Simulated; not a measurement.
Mean bond length (Å) of eight silicon and germanium compounds: PBE-D3(BJ) beside r2SCAN-D4, computed with an electronic-structure code for isolated molecules in the bases named; differences from unrounded values. The eight are the first of their class met in an unordered collection, after screening for sound electronic states; none was chosen by its value. Each level has its own optimised geometry.

```tsv
molecule	basis	r2SCAN-D4	PBE-D3(BJ)	difference
dimethyl(silyl)silane (C2H10Si2), SMILES C[SiH](C)[SiH3]	def2-SVP	1.441	1.449	0.008
CH7FOSi2, SMILES O[SiH2][SiH2]CF	def2-SVP	1.499	1.508	0.009
C₄H₉NSi, SMILES C=C=C[Si@@H](C)N	def2-SVP	1.303	1.312	0.008
CH5FO3Si, SMILES CO[Si](O)(O)F	def2-SVP	1.318	1.329	0.011
B(Cl)(OMe)(SiH3) (CH6BClOSi), SMILES COB([SiH3])Cl	def2-SVP	1.437	1.445	0.007
ClH₆NOSi₂, SMILES O[Si@H](Cl)N[SiH3]	def2-SVP	1.515	1.526	0.011
C2H5ClSi2, SMILES C1(Cl)=C[SiH2][SiH2]1	def2-SVP	1.631	1.639	0.008
Si(F)2(Cl)(Et) (C2H5ClF2Si), SMILES CC[Si](F)(F)Cl	def2-SVP	1.416	1.425	0.009
```

PBE-D3(BJ) lies below r2SCAN-D4 in 0 and above it in 8 of the eight; the mean signed difference is 0.009 and the largest 0.011 Å.
